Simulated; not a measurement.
Neutral rhodium, 45 electrons, occupied as [Kr] 4d8 5s1. All-electron calculation, Dirac Kohn-Sham, PBE, spin-unpolarised, spherical densities, point nucleus; open shells fill j = l - 1/2 first. Program: a radial shooting solver on a logarithmic mesh with Libxc functionals.

Normalised radial functions P(r) = r R(r) (large component), r in bohr:

```
   r/bohr * 3d5/2, o 5s1/2 (the largest magnitude, 1.66, reaches the edge; | marks zero, & curves that meet)
  0.00448                             *o
 0.005215                             *o
  0.00612                             *o
 0.007124                             *o
 0.008361                             *o
 0.009733                             *o
  0.01133                             *o
   0.0133                             *o
  0.01548                             *o
  0.01802                             *o
  0.02115                             *o
  0.02462                             *o
  0.02866                             |&
  0.03363                             o*
  0.03916                             o*
  0.04558                             o *
  0.05349                            o|  *
  0.06227                            o|   *
   0.0725                            o|    *
  0.08508                           o |      *
  0.09904                           o |        *
   0.1153                           o |           *
   0.1353                            o|              *
   0.1575                             o                 *
   0.1848                             |o                    *
   0.2152                             | o                     *
   0.2505                             | o                       *
    0.294                             |  o                       *
   0.3422                             | o                       *
   0.3984                             |o                      *
   0.4676                             o                    *
   0.5443                           o |               *
   0.6337                         o   |           *
   0.7436                         o   |       *
   0.8657                         o   |    *
    1.008                          o  |  *
    1.183                             o*
    1.377                             |* o
    1.603                             *    o
    1.881                             *       o
     2.19                             *        o
    2.549                             *         o
    2.992                             *         o
    3.483                             *        o
    4.087                             *      o
    4.758                             *     o
    5.539                             *   o
      6.5                             *  o
    7.567                             * o
    8.809                             *o
    10.34                             &
    12.03                             &
    14.01                             &
    16.44                             &
    19.14                             &
```

3d5/2: eigenvalue -298.31 eV, 0 radial nodes, <r> = 0.372 bohr, 90 % of the charge inside 0.590 bohr. 5s1/2: eigenvalue -4.295 eV, 4 radial nodes at r = 0.0411, 0.164, 0.452, 1.19 bohr, <r> = 3.31 bohr, 90 % of the charge inside 5.06 bohr.

Time and hardware: the calculation behind this needed 0.22 s of wall time on one thread (processor not recorded).
